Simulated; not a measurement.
The input:
Input:
```yaml
crystal:
  periodic: [false, false, false]
  atoms:
    - {symbol: N, position_ang: [0.00000000, -0.00000000, -0.00000000]}
    - {symbol: H, position_ang: [-0.69851852, -0.34749108, -0.67183826]}
    - {symbol: H, position_ang: [0.02245826, 1.02891450, -0.02958725]}
    - {symbol: H, position_ang: [-0.25206810, -0.31063626, 0.94868941]}
    - {symbol: H, position_ang: [0.92812837, -0.37078716, -0.24726391]}
basis:
  gaussian:
    orbitals: cc-pVTZ
total_charge: 1
magnetization: {spin_polarized: false}
correlation: {method: ccsd, electrons: outside_noble_gas}
```

Task: What does this run give for the coupled-cluster correlation energy (without the perturbative part), total energy, T1 diagnostic, MP2 correlation energy?

Result: 
coupled-cluster correlation energy (without the perturbative part): -0.2450 Eh
total energy: -56.8085 Eh
T1 diagnostic: 0.005
MP2 correlation energy: -0.2298 Eh
